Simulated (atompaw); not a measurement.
Building the PAW (atompaw) potential for phosphorus (LDA (PW92), scalar-relativistic).

phosphorus (P), PAW, made with atompaw 4.2.0.5 (LDA (PW92), scalar-relativistic). Core [Ne], reference 3s2 3p0 (charge +3). Waves: 3s (bound): rc 1.20 bohr; 3s channel at -2.3 Ry: rc 1.70 bohr; 3p (bound, empty): rc 1.70 bohr; 3p channel at -1.6 Ry: rc 1.70 bohr. Local part: bessel scheme, radius 1.25 bohr. Core correction: smooth core density matched at 1.20 bohr. Augmentation charge: sinc compensation charge, radius 1.30 bohr; PAW radius 1.70 bohr; waves and projectors: custom rrkj gramschmidtortho.

All-electron outer shells of the reference configuration (LDA (PW92), scalar-relativistic, ld1.x):

```csv
shell,level (eV),outermost node (bohr),outermost maximum (bohr)
3s,-45.74,0.65,1.46
3p,-35.54,0.63,1.60
```

What the tests gave:

```
Cutoffs needed                                           : 18 Ry and 45 Ry (the cutoffs (Ry, on a coarse ladder) from which the occupation-weighted sum of valence levels, in a spherical-Bessel basis at the reference potential, stays within 10 and 1 mRy of its value at 400 Ry)
Ghost test                                               : no extra level below or beside the all-electron valence levels (s, p, d, f tested) (spherical-Bessel basis up to 400 Ry, 20 bohr box)
Lowest eigenvalue of the overlap operator                : 0.01 (s channel)
Overlap eigenvalues printed by atompaw (projector basis) : 0.0986, 0.286, 0.874, 2.36
Share of each valence orbital outside the PAW sphere     : 3s 44 %, 3p 54 %
```

Generation and tests took about 0.77 s on one core of a shared server CPU.
